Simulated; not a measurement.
Polarisabilities and homonuclear dispersion coefficients (atomic units). Code: a radial shooting solver on a logarithmic mesh with Libxc functionals. Model: scalar-relativistic Kohn-Sham, LB94 model potential, spin-polarised, spherical densities, finite nucleus; open shells are filled with parallel spins first (spin-orbit coupling, left out, can overturn this in heavy ions); Fermi nuclear charge, rms radius of each element as measured or else 0.836 A^(1/3) + 0.57 fm. Response by self-consistent Sternheimer equations with the Hartree and adiabatic LDA kernel, the relativistic mass of each level held fixed and spin-orbit coupling left out. For heavy and open-shell atoms this level of theory can miss by tens of per cent. "Uncoupled" leaves out the induced potential. Quadrupole and octupole values are given only where no p, d or f shell is open.

\begin{tabular}{lrrrrrrrr}
species & configuration & alpha1 (bohr^3) & alpha1, uncoupled & alpha2 (bohr^5) & alpha3 (bohr^7) & C6 & C8 & recommended alpha1 \\ \hline
Xe3+ & [Kr] 4d10 5s2 5p3 & 9.321 & 15.57 & - & - & 55.33 & - & - \\
Sg+ & [Rn] 5f14 6d3 7s2 & 30.93 & 58.20 & - & - & 321.9 & - & - \\
Sc & [Ar] 3d1 4s2 & 96.58 & 177.1 & - & - & 1075 & - & 97 +/- 10 \\
Rb & [Kr] 5s1 & 189.3 & 224.0 & 4458 & 110500 & 2231 & 274800 & 319.8 +/- 0.3 \\
Sg & [Rn] 5f14 6d4 7s2 & 50.82 & 103.4 & - & - & 624.9 & - & 40 +/- 4 \\
Yb2+ & [Xe] 4f14 & 6.750 & 15.70 & 15.26 & 142.3 & 34.12 & 446.9 & - \\
\end{tabular}

Recommended values: Schwerdtfeger and Nagle, table of static dipole polarisabilities (2023 update), measured or computed.

Cost: 6 timed runs behind this took 0.8 to 5 s of wall time each (median 2.2 s), on one thread (processor not recorded).
